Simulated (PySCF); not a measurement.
Rows and methods have been separated. Pair them.

Compound: GeH2Me(OiPr), C4H12GeO.
SMILES: `[H][Ge]([H])([CH3])[O]C(C)C`

The closed-shell ground state was solved 3 times with PySCF (density fitting, gas phase), always in the pcSseg-1 (pcSseg-2 on Ge) basis (208 functions), with these functionals: B3LYP, PBE and PBE0. One conformer (not necessarily the lowest) at the PBE0-D3(BJ)/def2-SVP geometry, without solvent, vibrations or thermal averaging. The calculation is non-relativistic and has no spin–orbit coupling, an omission that weighs most on germanium.

```
row  total energy (Eh)  HOMO (eV)  LUMO (eV)  dipole (D)
  P         -2311.2889      -5.95      -0.10        0.72
  Q         -2311.3678      -7.48       0.74        0.81
  R         -2311.9740      -7.24       0.51        0.80
```

Task: Which functional belongs to which row?

Result: P = PBE, Q = PBE0, R = B3LYP. By rising HOMO–LUMO gap: PBE (GGA) 5.85 eV; B3LYP (global hybrid, 20 % exact exchange) 7.75 eV; PBE0 (global hybrid, 25 % exact exchange) 8.22 eV. Total energies of different functionals aren't bounds to one another; each is stationary for its own functional.

Wall times with 18 atoms in the input: B3LYP/pcSseg-1 Ge:pcSseg-2 NMR shielding, 59 s; PBE0/pcSseg-1 Ge:pcSseg-2 NMR shielding, 84 s; PBE/pcSseg-1 Ge:pcSseg-2 NMR shielding, 98 s. They ran on one thread of AMD EPYC. The times give a sense of scale, and aren't a controlled comparison. The hosts were shared with other jobs, which can slow a run.
